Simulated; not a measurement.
Species: Lv I. Configuration: [Rn] 5f14 6d10 7s2 7p3 6f1 (a chosen configuration; the ground configuration is not known). Calculated with a radial shooting solver on a logarithmic mesh with Libxc functionals: Dirac Kohn-Sham, LDA (Slater exchange, VWN5 correlation), spin-unpolarised, spherical densities, finite nucleus; open shells fill j = l - 1/2 first; Fermi nuclear charge, rms radius 6.12 fm (estimated from 0.836 A^(1/3) + 0.57 fm).

Radial electron density D(r) = 4 pi r^2 rho(r):

```
   r/bohr * D(r) (the largest magnitude, 241, reaches the edge; | marks zero)
 0.001317 |                          *
 0.001596 |                              *
 0.001918 |                                   *
 0.002306 |                                       *
 0.002772 |                                           *
 0.003359 |                                              *
 0.004037 |                                                 *
 0.004853 |                                                  *
 0.005833 |                                                 *
 0.007068 |                                               *
 0.008496 |                                            *
  0.01021 |                                          *
  0.01227 |                                        *
  0.01487 |                                         *
  0.01788 |                                            *
  0.02149 |                                                 *
  0.02583 |                                                    *
  0.03105 |                                                     *
  0.03762 |                                                 *
  0.04522 |                                             *
  0.05436 |                                             *
  0.06534 |                                                 *
  0.07917 |                                                      *
  0.09516 |                                                     *
   0.1144 |                                             *
   0.1375 |                                       *
   0.1666 |                                        *
   0.2002 |                                           *
   0.2407 |                                     *
   0.2893 |                          *
   0.3506 |                  *
   0.4214 |                  *
   0.5065 |                 *
   0.6088 |              *
   0.7377 |         *
   0.8867 |      *
    1.066 |    *
    1.281 |   *
     1.54 |  *
    1.866 | *
    2.243 |*
    2.696 |*
    3.241 *
    3.927 *
     4.72 *
    5.673 *
    6.819 *
    8.263 *
    9.932 *
    11.94 *
    14.35 *
    17.39 *
     20.9 *
    25.12 *
     30.2 *
    36.59 *
```

D(r) has 6 maxima, at r = 0.00501, 0.0287, 0.0844, 0.199, 0.456, 16.1 bohr, and minima at 0.0128, 0.0506, 0.145, 0.389, 7.33 bohr, inside which lie 2.33, 10.42, 30.32, 63.83, 115.02 electrons.

Cost: the run behind this took 0.23 s on one thread (processor not recorded).
